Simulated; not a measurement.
Input:

```yaml
crystal:
  periodic: [false, false, false]
  atoms:
    - { symbol: W, position_ang: [0.0, 0.0, 0.0] }
    - { symbol: F, position_ang: [0.0, 0.0, 2.1] }
    - { symbol: H, position_ang: [1.72, 0.0, 0.0] }
    - { symbol: Cl, position_ang: [0.0, 2.39, 0.0] }
    - { symbol: F, position_ang: [-1.85, 0.0, 0.0] }
    - { symbol: Cl, position_ang: [0.0, -2.39, 0.0] }
    - { symbol: Cl, position_ang: [0.0, 0.0, -2.39] }
    - { symbol: O, position_ang: [0.0, 0.0, 3.63] }
    - { symbol: H, position_ang: [-0.5144, -0.8011, 3.9671] }
magnetization:
  spin_polarized: true
  initial_magnetization: 1
basis:
  gaussian: { orbitals: def2-SVP }
hamiltonian:
  xc: pbe
relax:
  f_tol: 0.15
  max_steps: 25
  restrain:
    - { distance: [1, 7], at: 1.23, k: 30.0 }
    - { distance: [0, 1], at: 3.05, k: 30.0 }
```

Run as:

```bash
$ dft run input.yaml --threads 4 --pin off --max-ram 5120MiB --backend cpu --events-out ev --progress --plain --runs-dir out
```

Hardware: 4 threads of Arm Neoverse V1 (shared host).

**Question.** Roughly how long does this run take, and how much memory?

**Answer.** 2.5 min, with a peak of 0.42 GiB, for 25 ionic steps.
